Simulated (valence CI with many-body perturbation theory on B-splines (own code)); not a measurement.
## Hyperfine factors and g values of Lr²⁰⁺

Computed by configuration interaction combined with many-body perturbation theory (CI+MBPT): five valence electrons over a frozen Dirac-Fock core [Xe] 4f14 5d10, radial functions for each j: 7 s, 7 p, 7 d, 7 f, 4 g, 2 h, with the one-electron correlation potential Σ1 (screened to all orders), the two-electron term Σ2, the three-electron term Σ3, Breit, model QED; selected single and double excitations, second order for the rest, scaled by the run's own slope (own B-spline code, finite nucleus).

No measured levels were compared; by estimate terms of the open shell hold to a few per cent of their energy, and close levels can change places. Among the levels kept, up to 1500 cm⁻¹ of a level comes from second order outside the variational space, and about a tenth of that is noise between levels of different J, which matters for small intervals.

A/g_I is the dipole constant over the nuclear g factor μ/I (μ in nuclear magnetons, uniformly magnetised nucleus), B/Q the quadrupole constant per barn. Both hold the static response of the core; the bare values leave it out. Large factors of s and p1/2 electrons are usually good to 5 to 10 %; those of open d and f shells near neutrality can be off by tens of per cent, and small factors of p3/2, d and f electrons come from cancelling terms and can be off by a factor of two or in sign, in half-filled shells by more. B is blank for J = 1/2, where it vanishes, and for nearly pure S terms. Energies count from the lowest level.

Levels are named by their leading jj configuration (3d3/2^4 stands for four electrons in 3d with j = 3/2), which in mixed levels can hold well under half, so a name can repeat and another be missing. Letters in brackets count levels of one name in rising energy.

```
                          Level  E (cm⁻¹)      g  A/g_I (MHz)  A/g_I bare  B/Q (MHz/b)  B/Q bare
           (5f5/2^3 6s^2) J=9/2       0.0  0.791         2580        2580          757       640
           (5f5/2^3 6s^2) J=3/2     19243  0.769         1900        1870         -390      -360
(5f5/2^2 5f7/2 6s^2) J=11/2 [a]     27382  0.976         2040        2350         1570      1100
           (5f5/2^3 6s^2) J=5/2     32126  0.776         2720        2590          784       608
 (5f5/2^2 5f7/2 6s^2) J=9/2 [a]     39736  1.009         2080        2580        -1510     -1180
    (5f5/2^2 5f7/2 6s^2) J=13/2     43680  1.046         1900        2450         3720      2590
 (5f5/2^2 5f7/2 6s^2) J=3/2 [a]     45244  1.364          894        2000        -1150      -972
 (5f5/2^2 5f7/2 6s^2) J=5/2 [a]     45629  0.966         2020        2190        -2990     -2280
 (5f5/2^2 5f7/2 6s^2) J=7/2 [a]     47676  1.012         2090        2560        -3280     -2480
    (5f5/2^2 5f7/2 6s^2) J=15/2     54783  1.078         1780        2470         6470      4490
 (5f5/2^2 5f7/2 6s^2) J=7/2 [b]     54958  1.066         1780        2140         1850      1270
(5f5/2^2 5f7/2 6s^2) J=11/2 [b]     62523  1.068         1750        2280         2370      1520
 (5f5/2^2 5f7/2 6s^2) J=3/2 [b]     62571  1.056         1880        2540          724       650
     (5f5/2^2 5f7/2 6s^2) J=1/2     62774  0.290         4320        4700                       
 (5f5/2^2 5f7/2 6s^2) J=5/2 [b]     62997  1.140         1860        2670         2750      2080
 (5f5/2^2 5f7/2 6s^2) J=9/2 [b]     66187  1.142         1630        2280         2020      1300
(5f5/2 5f7/2^2 6s^2) J=13/2 [a]     66901  1.007         2030        2230         4410      3270
 (5f5/2 5f7/2^2 6s^2) J=9/2 [a]     75947  1.074         1880        2430        -1760     -1280
 (5f5/2 5f7/2^2 6s^2) J=7/2 [a]     77914  1.050         1770        2010        -2930     -2150
    (5f5/2 5f7/2^2 6s^2) J=15/2     77959  1.064         1800        2210         6610      4730
(5f5/2 5f7/2^2 6s^2) J=11/2 [a]     80360  1.067         1720        2040         1430       947
 (5f5/2 5f7/2^2 6s^2) J=3/2 [a]     80932  1.243         1370        1730         -428      -237
 (5f5/2 5f7/2^2 6s^2) J=5/2 [a]     87347  1.182         1850        2420        -3360     -2500
 (5f5/2 5f7/2^2 6s^2) J=9/2 [b]     90432  1.043         2030        2210         2580      1890
 (5f5/2 5f7/2^2 6s^2) J=7/2 [b]     91618  1.352          986        2130         5530      3890
     (5f5/2 5f7/2^2 6s^2) J=1/2     91843  0.370         7570        7040                       
(5f5/2 5f7/2^2 6s^2) J=11/2 [b]     92215  1.123         1740        2390          782       493
(5f5/2 5f7/2^2 6s^2) J=13/2 [b]     96040  1.060         2010        2470         4060      3040
 (5f5/2 5f7/2^2 6s^2) J=3/2 [b]     97836  1.018         1150        1590         2810      2010
    (5f5/2 5f7/2^2 6s^2) J=17/2     99526  1.057         1820        2240        11000      7960
 (5f5/2 5f7/2^2 6s^2) J=5/2 [b]    102980  1.007         2810        3350         -186      -100
          (5f7/2^3 6s^2) J=15/2    108650  1.061         1790        1960         6170      4520
           (5f7/2^3 6s^2) J=9/2    109520  1.126         1940        2400        -1170      -809
 (5f5/2 5f7/2^2 6s^2) J=7/2 [c]    117330  1.001         1520        1270         7770      5710
     (5f5/2^2 6s^2 6p1/2) J=9/2    118770  0.832        34500       33100         3350      2480
 (5f5/2 5f7/2^2 6s^2) J=7/2 [d]    119610  1.094         -801        59.4         2150      1550
           (5f7/2^3 6s^2) J=3/2    122550  1.076         1580        1780        -3550     -2550
 (5f5/2 5f7/2^2 6s^2) J=9/2 [c]    122910  1.064         2770        3190         1570      1290
          (5f7/2^3 6s^2) J=11/2    123020  1.101         1580        1920         1260       955
           (5f7/2^3 6s^2) J=5/2    130300  1.123         2670        3300         5090      3630
```

Timing: the run behind this took 30 min (wall time) on one thread of Intel Xeon at 2.3 GHz. The host was shared with other jobs.
